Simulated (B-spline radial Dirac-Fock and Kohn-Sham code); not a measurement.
How the binding energies of Po²³⁺ add up

System: Po²³⁺, [Kr] 4d10 4f14 5s1; nuclear rms radius 5.5628 fm (A = 209).

Level of theory: Dirac-Fock (average of configuration) total-energy differences with a finite nucleus, the Breit interaction including its frequency dependence, and self-energy and vacuum-polarisation corrections; a radial finite-basis atomic code. Correlation and solid-state effects are left out. Energies are counted from the vacuum level. Not every subshell is listed.

All terms are in eV, carry their sign (relaxation lowers the binding energy) and add up to the binding energy; ⟨r⟩ is the mean radius of the orbital in the initial state.

| subshell | −ε (Koopmans) | relaxation | Breit | QED | binding energy | ⟨r⟩ (bohr) |
| --- | --- | --- | --- | --- | --- | --- |
| K | 94334.8 | -84.03 | -350.38 | -185.93 | 93714.5 | 0.016 |
| L1 | 17658.3 | -46.02 | -41.64 | -29.11 | 17541.5 | 0.065 |
| L2 | 16968.6 | -50.82 | -68.81 | -1.17 | 16847.8 | 0.053 |
| L3 | 14506.8 | -46.43 | -39.23 | -3.43 | 14417.8 | 0.062 |
| M1 | 4788.4 | -21.86 | -8.14 | -6.86 | 4751.6 | 0.168 |
| M2 | 4478.2 | -22.80 | -13.70 | -0.48 | 4441.2 | 0.159 |
| M3 | 3917.2 | -20.47 | -7.33 | -0.91 | 3888.5 | 0.175 |
| M4 | 3417.7 | -23.56 | -6.20 | 0.47 | 3388.4 | 0.152 |
| M5 | 3300.1 | -22.75 | -4.12 | 0.17 | 3273.4 | 0.157 |
| N2 | 1438.6 | -5.26 | -3.28 | -0.11 | 1429.9 | 0.369 |
| N3 | 1295.8 | -4.24 | -1.64 | -0.22 | 1289.7 | 0.400 |
| N4 | 1073.8 | -4.39 | -1.18 | 0.11 | 1068.4 | 0.400 |
| N5 | 1046.6 | -4.07 | -0.70 | 0.04 | 1041.9 | 0.410 |
| N6 | 756.4 | -4.49 | -0.19 | 0.09 | 751.8 | 0.405 |
| N7 | 750.0 | -4.32 | 0.01 | 0.06 | 745.7 | 0.410 |
| O1 | 683.7 | -0.43 | -0.60 | -0.51 | 682.1 | 0.737 |

For the deepest level, K (1s), the Breit terms make up -0.374 % of the binding energy, QED -0.198 % and orbital relaxation -0.090 %.

Spin-orbit splittings: 2p 2430.0 eV, 3p 552.7 eV, 3d 115.0 eV, 4p 140.2 eV, 4d 26.48 eV, 4f 6.10 eV.

Going to the tabulated ground configuration of the next ion removes an electron from O1 (5s), computed at 682.1 eV. NIST lists 700 ± 30 eV as the ionisation energy of this species (theoretical), +17.87 eV from the computed value, within the stated uncertainty.
